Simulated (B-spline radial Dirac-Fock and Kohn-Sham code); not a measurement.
Method: Dirac-Fock (average of configuration) total-energy differences with a finite nucleus, the Breit interaction including its frequency dependence, and self-energy and vacuum-polarisation corrections. Computed with a radial finite-basis atomic code. The model has no electron correlation.

Q: An atom or ion in its tabulated ground configuration has these computed binding energies (the last is its least bound level). Which is it?

```tsv
level	binding energy (eV)
M1	4783.9
M3	3792.9
M5	3126.3
N4	731.8
O3	269.7
O4	184.2
O5	179.0
```

A: Fr⁹⁺: Z = 87 with 78 electrons, [Xe] 4f14 5d10.

Q: Identify the element and charge state from the binding energies below (tabulated ground configuration; the least bound level is included).

```csv
level,binding energy (eV)
1s,104273.0
2s,19600.6
3d3/2,3606.7
4d5/2,953.6
4f5/2,633.2
4f7/2,625.1
5d,377.5
```

A: Ra¹⁷⁺: Z = 88 with 71 electrons, [Xe] 4f14 5d3. The hydrogen-like estimate √(E/Ry) = 87.5 for the K level lies 0.5 below Z (screening lowers it, relativity raises it); the outermost level, at 377.5 eV, fixes the charge.

Q: Identify the element and charge state from the binding energies below (tabulated ground configuration; the least bound level is included).

| level | binding energy (eV) |
| --- | --- |
| 3d3/2 | 2436.8 |
| 5s | 250.0 |
| 4f5/2 | 227.7 |
| 4f7/2 | 224.0 |
| 5p1/2 | 206.5 |
| 5p3/2 | 187.9 |
| 5d | 128.3 |

A: Au⁸⁺: Z = 79 with 71 electrons, [Xe] 4f14 5d3.

Q: An atom or ion in its tabulated ground configuration has these computed binding energies (the last is its least bound level). Which is it?

| level | binding energy (eV) |
| --- | --- |
| K | 141924.2 |
| L1 | 30308.3 |
| L2 | 29386.7 |
| M3 | 8624.5 |
| M5 | 7752.3 |
| N3 | 4214.7 |
| N4,5 | 3898.1 |

A: Es⁶⁰⁺: Z = 99 with 39 electrons, [Kr] 4d3. The hydrogen-like estimate √(E/Ry) = 102.1 for the K level lies 3.1 above Z (screening lowers it, relativity raises it); the outermost level, at 3898.1 eV, fixes the charge.
